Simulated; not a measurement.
Forces on Tm(CH2SiH3)3 (C3H15Si3Tm) at its PBE-D4/def2-SVP geometry. Total charge 0; triplet.

In the def2 sets Tm takes a core potential; there is no spin–orbit coupling. HSE06 is defined as in plane-wave codes, on full-range PBE exchange. With an open 4f shell the SCF may have ended on a state above the lowest.

PBE0-D4/def2-TZVP, largest force 0.58 eV/Å:

```xyz
22
positions Å, forces eV/Å
Tm    0.132   -0.026   -0.084   -0.215    0.404    0.061
C     0.194    1.610    1.633    0.047    0.002    0.064
Si   -1.402    2.328    1.053    0.074    0.017    0.093
H     0.147    1.211    2.668    0.017    0.239   -0.514
H     1.056    2.304    1.529   -0.449   -0.317    0.077
H    -1.766    1.439   -0.191    0.115    0.037    0.155
H    -2.608    2.146    1.935    0.269    0.024   -0.202
H    -1.400    3.706    0.450    0.012   -0.311    0.125
C    -0.684   -2.098    0.781    0.092    0.105   -0.239
Si    0.628   -3.039    1.713   -0.215   -0.083   -0.053
H    -1.542   -1.850    1.446    0.387   -0.156   -0.283
H    -1.071   -2.680   -0.088    0.170    0.134    0.496
H     1.837   -3.262    0.827   -0.238    0.072    0.165
H     1.109   -2.228    2.895   -0.091   -0.144   -0.250
H     0.238   -4.401    2.247    0.126    0.301   -0.101
C     1.601    0.607   -1.900    0.026   -0.245    0.167
Si    0.179    0.739   -3.070    0.328    0.018    0.043
H     2.188    1.538   -1.767   -0.309   -0.471   -0.122
H     2.285   -0.243   -2.116   -0.312    0.468   -0.058
H    -1.019    0.132   -2.273    0.135    0.051    0.025
H    -0.281    2.144   -3.352    0.074   -0.318    0.063
H     0.179   -0.078   -4.336   -0.044    0.171    0.289
```

HSE06-D4/def2-TZVP, largest force 0.57 eV/Å:

```
Tm -0.213 0.402 0.064
C 0.050 -0.001 0.063
Si 0.067 0.019 0.090
H 0.017 0.237 -0.509
H -0.445 -0.314 0.076
H 0.113 0.040 0.157
H 0.266 0.024 -0.200
H 0.012 -0.308 0.123
C 0.092 0.109 -0.242
Si -0.210 -0.084 -0.052
H 0.383 -0.154 -0.280
H 0.169 0.132 0.492
H -0.236 0.072 0.164
H -0.090 -0.143 -0.248
H 0.126 0.297 -0.100
C 0.026 -0.247 0.172
Si 0.322 0.018 0.040
H -0.306 -0.466 -0.121
H -0.308 0.465 -0.059
H 0.135 0.052 0.023
H 0.074 -0.315 0.062
H -0.044 0.169 0.286
```

Of two timed runs behind this (inputs of 22 atoms), the shorter took 8.8 min of wall time and the longer 9 min, on 4 threads of Arm Neoverse V2. Among them: PBE0-D4/def2-TZVP single point, 9 min. Launch command: `dft run in.yaml --threads 4 --pin off --events-out ev --progress --plain --max-ram 6963MiB`. The hosts were shared, and the program was a development build.
